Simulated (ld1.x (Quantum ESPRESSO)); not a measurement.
## PBE ultrasoft dataset for aluminium, scalar-relativistic all-electron reference.

ld1.x (Quantum ESPRESSO) 7.5 was run on this input:

```
&input
   title='Al', zed=13., rel=1, dft='PBE', iswitch=3,
   config='[Ne] 3s2 3p0.5',
   nld=2, rlderiv=2.50, eminld=-3.0, emaxld=5.0, deld=0.02
 /
 &inputp
   pseudotype=3, tm=.true., lloc=-2, rcloc=1.80,
   nlcc=.true., rcore=1.55,
   which_augfun='PSQ', rmatch_augfun=1.60,
   file_pseudopw='Al.UPF', file_wfcaegen='ae.wfc', file_wfcncgen='nc.wfc', file_beta='beta', file_chi='chi', file_wfcusgen='us.wfc'
 /
4
3S  1  0   2.00   0.00  2.00  2.30  0.0
3S  1  0   0.00   1.25  2.00  2.30  0.0
3P  2  1   0.50   0.00  1.60  1.75  0.0
3P  2  1   0.00   0.20  1.60  1.75  0.0
 &test
   configts(1)='3s2 3p0.5'
 /
```

Command:

```bash
ld1.x < Al.in > Al.out
```

Output (shortened: banner, matrices, multipoles, cross overlaps and the repeated all-electron block are left out):

```
[... start of the log left out ...]
     Encl =   -1157.081677 Ry,    -578.540839 Ha,  -15742.898219 eV
     Eh   =     222.440053 Ry,     111.220026 Ha,    3026.451099 eV
     Exc  =     -36.690216 Ry,     -18.345108 Ha,    -499.195819 eV

     normalization and overlap integrals

     s(1S/1S) =  1.000000  <r> =   0.1202  <r2> =    0.0195  r(max) =   0.0779
     s(2S/2S) =  1.000000  <r> =   0.6260  <r2> =    0.4700  r(max) =   0.4954
     s(2P/2P) =  1.000000  <r> =   0.6033  <r2> =    0.4629  r(max) =   0.4264
     s(3S/3S) =  1.000000  <r> =   2.4608  <r2> =    7.0252  r(max) =   2.0597
     s(3P/3P) =  1.000000  <r> =   3.1340  <r2> =   11.6123  r(max) =   2.5157

     ------------------------ End of All-electron run ------------------------

     --------------------- Generating US pseudopotential ---------------------

      Generating local potential from pseudized AE potential:
      Matching radius rcloc =   1.8000
      Enforcing V''(0)=0 (lloc=-2)

      Local pseudo, rcloc= 1.795 Estimated cut-off energy=     8.37 Ry

      Computing core charge for nlcc:

       r > 1.56 : true rho core
       r < 1.56 : rho core = a sin(br)/r    a=   0.61  b=   1.77

      Integrated core pseudo-charge :   0.66
      Wfc-us  3S rcutus= 2.305  Estimated cut-off energy=     8.66 Ry

 %%%%%%%%%%%%%%%%%%%%%%%%%%%%%%%%%%%%%%%%%%%%%%%%%%%%%%%%%%%%%%%%%%%%%%%%%%%%%%
     Error in routine find_q (1):
     problem finding q
 %%%%%%%%%%%%%%%%%%%%%%%%%%%%%%%%%%%%%%%%%%%%%%%%%%%%%%%%%%%%%%%%%%%%%%%%%%%%%%

     stopping ...
```

The run stopped because no Bessel wave vectors were found that match the logarithmic derivative at the chosen radius.

The run took about 0.08 s on one core of a shared server CPU.
